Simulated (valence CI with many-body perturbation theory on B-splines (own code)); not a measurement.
## Valence orbitals of Fl LXXXII

Calculated by relativistic CI+MBPT: five valence electrons over a frozen Dirac-Fock core [Ar] 3d10, radial functions for each j: 11 s, 11 p, 10 d, 8 f, 5 g, 2 h, with the one-electron correlation potential Σ1 (screened to all orders), the two-electron term Σ2, the three-electron term Σ3, Breit, model QED; selected single and double excitations, second order for the rest, scaled by the run's own slope (own B-spline code, finite nucleus).

The last digits are not significant, and no measured levels were compared; by estimate large intervals hold to a few tenths of a per cent, small ones and those within an open d or f shell to about a per cent. Among the levels kept, up to 2300 cm⁻¹ of a level comes from second order outside the variational space, and about a tenth of that is noise between levels of different J, which matters for small intervals. The start configuration was taken from a lighter ion of the sequence.

These are the spectroscopic orbitals of the CI (the correlating ones are not listed), shaped by the core and the other valence electrons. h is the expectation value of the core's Dirac-Fock operator, without the valence repulsion; Σ1 is computed up to l = 3 at one energy for each symmetry, that of its lowest orbital but kept below the first core excitation, so for empty shells it is not the orbital's own correlation shift; Breit and QED include the response of the core.

```tsv
Orbital	h (hartree)	Σ1 (cm⁻¹)	Breit (cm⁻¹)	QED (cm⁻¹)	⟨r⟩ (bohr)
4s1/2	-317.86	-20294	100627	69286	0.2049
5s1/2	-190.32	-7262	44332	31947	0.3444
6s1/2	-126.56	-3518	22933	17093	0.5214
7s1/2	-90.183	-2003	13587	10225	0.7344
8s1/2	-67.49	-1256	8716	6597	0.9840
9s1/2	-52.392	-842	5925	4501	1.270
4p1/2	-310.08	-23115	156826	18022	0.1989
5p1/2	-186.5	-8328	70091	8301	0.3408
6p1/2	-124.44	-4080	35959	4480	0.5195
7p1/2	-88.891	-2337	21444	2692	0.7345
8p1/2	-66.646	-1472	13815	1742	0.9861
9p1/2	-51.811	-989	9420	1191	1.274
4p3/2	-269.59	-15091	62188	17373	0.2314
5p3/2	-167.2	-6233	29346	8401	0.3823
6p3/2	-113.76	-3243	19326	4681	0.5700
7p3/2	-82.374	-1920	11802	2873	0.7942
8p3/2	-62.382	-1236	7733	1888	1.055
9p3/2	-48.87	-844	5341	1307	1.352
4d3/2	-258.65	-19179	59798	-876	0.2180
5d3/2	-161.86	-7619	28573	-250	0.3725
6d3/2	-110.78	-3925	15914	-92.6	0.5633
7d3/2	-80.536	-2314	9759	-40.2	0.7905
8d3/2	-61.172	-1487	6413	-19.6	1.054
4d5/2	-251.5	-16567	39051	1881	0.2257
5d5/2	-158.31	-6539	17909	1065	0.3820
6d5/2	-108.76	-3367	10108	642	0.5746
7d5/2	-79.283	-1988	6137	412	0.8038
8d5/2	-60.34	-1279	4010	278	1.069
4f5/2	-240.59	-17707	29802	-2103	0.1989
5f5/2	-153.36	-5835	12600	-994	0.3593
6f5/2	-106.05	-2937	6569	-554	0.5551
7f5/2	-77.632	-1735	3920	-340	0.7873
4f7/2	-238.24	-15685	15101	-522	0.2024
5f7/2	-152.09	-5224	6475	-201	0.3634
6f7/2	-105.3	-2661	3508	-100	0.5599
7f7/2	-77.155	-1584	2122	-58.0	0.7929
5g7/2	-149.32		1857	-313	0.3250
6g7/2	-103.76		1464	-206	0.5232
7g7/2	-76.208		995	-138	0.7579
5g9/2	-148.72		482	65.0	0.3272
6g9/2	-103.41		381	16.3	0.5257
7g9/2	-75.984		248	3.7	0.7607
6h9/2	-103.05				0.4702
6h11/2	-102.83				0.4718
```

Among the shells of the start configuration 4s2 4p3, Σ1 is largest in size for 4p1/2, where it is 0.034 % of h.

Lowest root of each symmetry, sizes in configuration state functions:

| J | Parity | Roots | Reference | Variational | Second order | Change by selected CI (cm⁻¹) | Change by second order (cm⁻¹) |
| --- | --- | --- | --- | --- | --- | --- | --- |
| 1/2 | even | 16 | 57 | 32000 | 1254228 | -24050 | -619 |
| 3/2 | even | 25 | 94 | 31999 | 2027819 | -28498 | -886 |
| 5/2 | even | 25 | 105 | 31997 | 2744073 | -29683 | -1098 |
| 7/2 | even | 20 | 88 | 31996 | 2613199 | -22875 | -1821 |
| 9/2 | even | 14 | 62 | 31996 | 2524411 | -22535 | -1556 |
| 11/2 | even | 6 | 30 | 31985 | 2393157 | -30816 | -907 |
| 13/2 | even | 2 | 10 | 31994 | 1705879 | -38031 | -315 |
| 1/2 | odd | 11 | 86 | 31998 | 1033061 | -18660 | -450 |
| 3/2 | odd | 18 | 145 | 32000 | 1839937 | -19914 | -550 |
| 5/2 | odd | 19 | 163 | 31988 | 2217852 | -32206 | -949 |
| 7/2 | odd | 16 | 152 | 31998 | 2271859 | -32639 | -903 |
| 9/2 | odd | 10 | 116 | 31998 | 2228175 | -24230 | -1309 |
| 11/2 | odd | 3 | 74 | 31984 | 1825095 | -26943 | -541 |
| 13/2 | odd | 1 | 36 | 31986 | 1129543 | -30388 | -88 |

The calculation behind this took 4.3 min of wall time on one thread of Arm Neoverse V1. The host was shared with other jobs, which can slow a run.
